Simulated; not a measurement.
Task: All-electron atom: the thorium ion Th3+ in [Rn] 5f0.5 7p0.5 (fractional occupations, a model configuration). Calculated with a radial shooting solver on a logarithmic mesh with Libxc functionals: Dirac Kohn-Sham, exchange-only B88, spin-unpolarised, spherical densities, finite nucleus; open shells fill j = l - 1/2 first; Fermi nuclear charge, rms radius 5.7848 fm. Some entries of the table are withheld. Estimate them.

orbital  occ.  eigenvalue (eV)  <r> (bohr)
1s1/2       2              (1)     0.01411
2s1/2       2        -20337.34     0.05847
2p1/2       2        -19616.26     0.04745
2p3/2       4        -16182.81     0.05741
3s1/2       2        -5110.826      0.1521
3p1/2       2        -4779.029      0.1430
3p3/2       4        -3992.701      0.1610
3d3/2       4        -3455.868      0.1390
3d5/2       6        -3294.458      0.1443
4s1/2       2        -1299.191      0.3317
4p1/2       2        -1149.966         (2)
4p3/2       4        -947.3003         (3)
4d3/2       4        -706.4581      0.3643
4d5/2       6        -668.9655      0.3753
4f5/2       6        -353.0182      0.3677
4f7/2       8        -343.4613      0.3732
5s1/2       2        -301.4512      0.6984
5p1/2       2              (4)      0.7289
5p3/2       4              (5)      0.8083
5d3/2       4        -114.5170      0.9153
5d5/2       6        -107.7042      0.9440
6s1/2       2         -66.2534       1.537
6p1/2       2         -49.8056       1.709
6p3/2       4         -41.8363       1.914
5f5/2     0.5         -24.3780       1.528
5f7/2       0         -23.7114       1.562
6d3/2       0         -22.5108       2.591
6d5/2       0         -21.7582       2.673
7s1/2       0         -21.4228       3.406
7p1/2     0.5         -17.1628       3.903
7p3/2       0         -15.5898       4.263
6f5/2       0          -9.3709       5.213
6f7/2       0          -9.3086       5.257

Result: 
(1) 1s1/2 eigenvalue (eV): -109693.8
(2) 4p1/2 <r> (bohr): 0.3303
(3) 4p3/2 <r> (bohr): 0.3664
(4) 5p1/2 eigenvalue (eV): -244.5169
(5) 5p3/2 eigenvalue (eV): -198.0753

The calculation behind this took 0.24 s on one thread (processor not recorded).
